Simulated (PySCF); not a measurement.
Intended: C$_{4}$NiO$_{4}$, singlet, geometry from GFN2-xTB (such geometries of metal compounds can be far from the true shape), PySCF with HF/STO-3G.

Input for PySCF:
```python
from pyscf import gto, scf

mol = gto.Mole()
mol.atom = '''
Ni   -0.00003582   -0.00773716    0.01960940
O     1.93923716    1.49032821   -1.61885180
C     1.19284818    0.91499975   -0.99111156
O     1.13643758   -1.12621749    1.71183415
C     0.88547197   -0.88079153    1.34248493
O    -1.42199832   -1.96263108   -1.66803699
C    -0.87547925   -1.21207300   -1.01987292
O    -1.94751852    1.86910439    1.19287458
C    -1.19927282    1.14744715    0.74402434
'''
mol.basis = 'sto-3g'
mol.charge = 0
mol.spin = 0
mol.verbose = 3
mol.build()

mf = scf.RHF(mol)
mf.kernel()
mf.analyze()
```

The log (banner, timings and long lists left out):

```
converged SCF energy = -1928.44247942516
**** MO energy ****
MO #1   energy= -302.694111882156  occ= 2
MO #2   energy= -37.3901590411149  occ= 2
MO #3   energy= -33.0433189979419  occ= 2
MO #4   energy= -33.0188129654812  occ= 2
MO #5   energy= -33.0187497550781  occ= 2
MO #6   energy= -21.5604772815681  occ= 2
MO #7   energy= -20.3850775656519  occ= 2
MO #8   energy= -20.3847094405629  occ= 2
MO #9   energy= -20.3838356873677  occ= 2
MO #10  energy= -12.2600814910231  occ= 2
MO #11  energy= -11.1179149093414  occ= 2
MO #12  energy= -11.1176145766051  occ= 2
MO #13  energy= -11.1175836511557  occ= 2
MO #14  energy= -4.83172661909586  occ= 2
MO #15  energy= -3.26527087964609  occ= 2
MO #16  energy= -3.2485166119884   occ= 2
MO #17  energy= -3.2484970815787   occ= 2
MO #18  energy= -1.7516212373594   occ= 2
MO #19  energy= -1.42541237949258  occ= 2
MO #20  energy= -1.42505520245516  occ= 2
MO #21  energy= -1.42448413863274  occ= 2
MO #22  energy= -1.28734622680937  occ= 2
MO #23  energy= -1.28733351737304  occ= 2
MO #24  energy= -0.791816192688706 occ= 2
MO #25  energy= -0.715008958673155 occ= 2
MO #26  energy= -0.695527626884987 occ= 2
MO #27  energy= -0.695087828922254 occ= 2
MO #28  energy= -0.688260091192283 occ= 2
MO #29  energy= -0.584595582675399 occ= 2
MO #30  energy= -0.554008352563414 occ= 2
MO #31  energy= -0.55323405484824  occ= 2
MO #32  energy= -0.553079055024788 occ= 2
MO #33  energy= -0.547734640559982 occ= 2
MO #34  energy= -0.54714360450453  occ= 2
MO #35  energy= -0.534118469584549 occ= 2
MO #36  energy= -0.533905241885773 occ= 2
MO #37  energy= -0.528364598004359 occ= 2
MO #38  energy= -0.414927743436044 occ= 2
MO #39  energy= -0.414779741640368 occ= 2
MO #40  energy= -0.225293151742    occ= 2
MO #41  energy= -0.219100046718891 occ= 2
MO #42  energy= -0.0912824531214631 occ= 2
MO #43  energy= 0.248508579857265  occ= 0
MO #44  energy= 0.249383850180059  occ= 0
MO #45  energy= 0.274339435347106  occ= 0
MO #46  energy= 0.276665710345749  occ= 0
MO #47  energy= 0.304279074071454  occ= 0
MO #48  energy= 0.471290966958974  occ= 0
MO #49  energy= 0.502728777938832  occ= 0
MO #50  energy= 0.503809673211502  occ= 0
 ** Mulliken atomic charges  **
charge of    0Ni =      1.16574
charge of    1O =     -0.08232
charge of    2C =     -0.29435
charge of    3O =      0.23610
charge of    4C =     -0.26881
charge of    5O =     -0.08265
charge of    6C =     -0.29453
charge of    7O =     -0.08341
charge of    8C =     -0.29577
Dipole moment(X, Y, Z, Debye):  1.52387, -1.49386,  2.23336
```

### Question
Diagnose this run.

### Answer
Atom 4 (O) was placed far too close to atom 5 (C), counting from 1; they are 3O and 4C in the log. The run ends without an error, but with the wrong result: -1928.44248 Eh against -1934.78597 Eh for the correct input (6.34 Eh). Signs: nuclear repulsion 648.19 Eh in place of 604.46 Eh. Mend: move it back to a bonding distance.
```diff
 mol.atom = '''
-Ni   -0.00003582   -0.00773716    0.01960940
-O     1.93923716    1.49032821   -1.61885180
-C     1.19284818    0.91499975   -0.99111156
-O     1.13643758   -1.12621749    1.71183415
-C     0.88547197   -0.88079153    1.34248493
-O    -1.42199832   -1.96263108   -1.66803699
-C    -0.87547925   -1.21207300   -1.01987292
-O    -1.94751852    1.86910439    1.19287458
-C    -1.19927282    1.14744715    0.74402434
+    Ni   -0.000036   -0.007737    0.019609
+    O     1.939237    1.490328   -1.618852
+    C     1.192848    0.915000   -0.991112
+    O     1.443173   -1.426183    2.163261
+    C     0.885472   -0.880792    1.342485
+    O    -1.421998   -1.962631   -1.668037
+    C    -0.875479   -1.212073   -1.019873
+    O    -1.947519    1.869104    1.192875
+    C    -1.199273    1.147447    0.744024
 '''
```
